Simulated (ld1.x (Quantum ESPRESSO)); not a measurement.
## Pseudopotential generation for U (Z = 92): TM, PBE, fully relativistic.

- Element: uranium
- Generator: ld1.x (Quantum ESPRESSO) 7.5
- Type: norm-conserving Troullier–Martins (Kleinman–Bylander form)
- Functional: PBE
- Relativity: fully relativistic
- Frozen core: [Xe] 4f14 5d10
- Valence charge: 14
- Reference configuration: 5f3 6s2 6p6 6d1 7s1.75 7p0.25
- Partial waves: 6p (bound): rc 1.90 bohr; 6d (bound): rc 3.45 bohr; 5f (bound): rc 1.50 bohr; 6s (bound): rc 1.80 bohr
- Local potential: the s channel
- Core correction: Bessel-smoothed model core, default radius (core density twice the valence density)

Open shells are filled in proportion to 2j + 1 (rel_dist='average').

Occupied shells without a wave of their own: 7p, 7s. They enter only through the test configuration that unscreens the potential, and ld1.x also counts them in the model core charge.

(1) Does this generation succeed?

Answers

(1) No. ld1.x (Quantum ESPRESSO) 7.5 stopped with "run_pseudo: Errors in PS-KS equation": the pseudo-atom solver did not find the valence states with the expected number of nodes, which is the usual sign of a ghost state. Before that it printed "Warning: n=3, l=1 expected 1 nodes, found 0".

Time and hardware: the run behind this lasted 1.7 s of wall time on one thread (processor not recorded).
